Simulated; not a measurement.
Reactions of C₂H₄OZn, SMILES `O=C[CH2][ZnH]`.

Isolated molecules relaxed with PBE0-D4/def2-TZVP; ΔE leaves out vibrations. CCSD(T)/CBS is the MP2 limit (def2-TZVPP, def2-QZVPP) plus CCSD(T) − MP2 in def2-TZVPP, frozen cores. This one scheme is used for every species. DFT in def2-TZVPP. B3LYP here is the variant with VWN-RPA as its local correlation; programs differ in this. Scalar relativity is left out up to krypton. Each species was taken in one conformer, which may not be the lowest.

| reaction | B3LYP-D4 (kJ/mol) | B2PLYP (kJ/mol) | MP2/CBS(def2) (kJ/mol) | CCSD(T)/CBS(def2) (kJ/mol) |
| --- | --- | --- | --- | --- |
| `O=C[CH2][ZnH]` + `BC` → `C[BH][ZnH]` + acetaldehyde | 30 | 33 | 39 | 31 |
| `O=C[CH2][ZnH]` + `C=C=CO` → `C=C=[CH][ZnH]` + `O=CCO` | -5 | -8 | -11 | -9 |
| `O=C[CH2][ZnH]` + H₂O → `O=CCO` + `[ZnH2]` | 81 | 85 | 106 | 93 |
| `O=C[CH2][ZnH]` + H₂S → `S[CH2][ZnH]` + `C=O` | 73 | 73 | 68 | 68 |
| `O=C[CH2][ZnH]` + `C=CBCl` → `Cl[BH][ZnH]` + `C=CCC=O` | 95 | 97 | 100 | 90 |
| `O=C[CH2][ZnH]` + `CC1=C(F)C1C` → `[CH3][Zn][CH2]C=O` + `CC1=C(F)C1` | -20 | -25 | -29 | -25 |
| `O=C[CH2][ZnH]` + `CCO[SiH3]` → `[SiH3]O[CH2][ZnH]` + `CCC=O` | 53 | 54 | 55 | 52 |
| `O=C[CH2][ZnH]` + tert-butanol → `CC(C)(C)OC=O` + `[CH3][ZnH]` | -36 | -34 | -32 | -32 |
| `O=C[CH2][ZnH]` + `OCO` → `O=COCO` + `[CH3][ZnH]` | -37 | -38 | -34 | -34 |

Largest T1 diagnostic: 0.016, for `[ZnH2]`.

Wall times of runs on species here (3 to 17 atoms): PBE0-D4/def2-TZVPP single point (26 runs), 0.2 to 6 s each on 2 to 4 threads, plus one NVIDIA H100 GPU for 2 of the runs; PBE0-D4/def2-TZVP vibrational analysis (19 runs), 0.8 s to 4.2 min each on 2 to 4 threads. They ran on various AMD EPYC, Arm Neoverse and Intel Xeon processors (where recorded). Some hosts and some GPUs were shared, so the times are rough. The program was a development build.
